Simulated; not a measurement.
A geometry optimisation was started from the structure below. Ti(OH)3 (intended: SMILES [OH][Ti]([OH])[OH]), flat 2D drawing taken as the geometry.

```xyz
7

Ti    -0.1614    -0.1748     0.0000
O     -1.8011    -0.6873     0.0000
H     -2.5066    -0.0376     0.0000
O      1.1023    -1.3385     0.0000
H      2.0201    -1.0517     0.0000
O      0.2146     1.5015     0.0000
H      1.1323     1.7883     0.0000
```
Charge 0, spin multiplicity 2.

Problem. Where does a relaxation with PBE0/def2-TZVP, unrestricted as run take it?

Solution. After 14 energy evaluations the energy has fallen by 18.2 kcal/mol and the intended bonds are there. The end point (Cs, close to C2v): first-order saddle, 55i cm⁻¹. The lowest imaginary mode moves mainly H5, H7, H3. This mode lies in the molecular plane, so the flatness of the start is not what held the run here.
Pushed off the saddle, the structure relaxes by a further 0.41 kcal/mol and now the bonds are those of the previous point (now against before: sorted bond angles differing by up to 27°). The end point (C3h): minimum.

Final geometry:
Bonds (Å): Ti1–O2 1.803, Ti1–O4 1.803, Ti1–O6 1.803, O2–H3 0.954, O4–H5 0.954, O6–H7 0.954; angles (°): O2–Ti1–O4 120.0, O2–Ti1–O6 120.0, O4–Ti1–O6 120.0, Ti1–O2–H3 151.1, Ti1–O4–H5 151.2, Ti1–O6–H7 151.1.

At the end point <S²> = 0.75. The multiplicity was held at 2; other spin states were not compared, and one may lie lower. Bonds are judged by distance (1.2 times the sum of covalent radii, 1.32 for bridging hydrogen, 1.5 where pieces are held stiffly; atoms across a flat four-ring of two O, N, S or halogen bridges, and doubly bridged s-block atoms, are not joined).
